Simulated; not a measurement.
Gas-phase electronic energies from the program, PBE0-D4/def2-TZVP geometries. CCSD(T)/CBS adds triple-zeta CCSD(T) − MP2 to the extrapolated MP2 energy (def2 sets, frozen cores). This one scheme is used for every species. DFT in def2-TZVPP. Each species was taken in one conformer, which may not be the lowest.

Reaction (ligand exchange at a B–O bond): `BOBF` + `CN[SiH3]` → `BN(C)[SiH3]` + `OBF`

Task: Is it downhill or uphill in electronic energy at CCSD(T)/CBS, and by how much? (An estimate is asked.)

Result: The calculation gave: Downhill: ΔE = -35.1 kJ/mol.

Task: What do these levels give: r2SCANh-D4, PBE, BLYP, r2SCAN, MP2/def2-TZVPP, MP2/CBS(def2)? (Best estimate.)

Result: Computed: r2SCANh-D4 -34.8, PBE -39.8, BLYP -31.0, r2SCAN -35.2, MP2/def2-TZVPP -38.3, MP2/CBS(def2) -36.6 kJ/mol.

Largest T1 diagnostic among the species: 0.013.

The D4 term adds −5.1 kJ/mol with B3LYP and −2.8 kJ/mol with PBE0; it sums over pairs of atoms, weighted by their polarisabilities, and B3LYP, whose exchange is more repulsive, gets the larger term. At CCSD(T), def2-SVP lies −3.1 kJ/mol from the extrapolated value and def2-TZVPP −1.7 kJ/mol. In def2-TZVPP, CCSD(T) changes the Hartree–Fock value by −27.6 kJ/mol (the triples alone add −4.3 kJ/mol) and MP2 changes it by −29.1 kJ/mol.

B3LYP here is the variant with VWN-RPA as its local correlation; programs differ in this.

Wall-clock times of runs on species here (5 to 12 atoms): CCSD(T)/def2-SVP single point (4 runs), 1.2 to 6 s each; r2SCANh-D4/def2-TZVPP single point (4 runs), 2.7 to 9 s each; PBE0-D4/def2-TZVP relaxation (4 runs), 13 to 52 s each; PBE0-D4/def2-TZVP vibrational analysis (4 runs), 33 s to 3.8 min each. They ran on 2 threads of Arm Neoverse V1 (where recorded). Some hosts were shared, and the program was a development build.
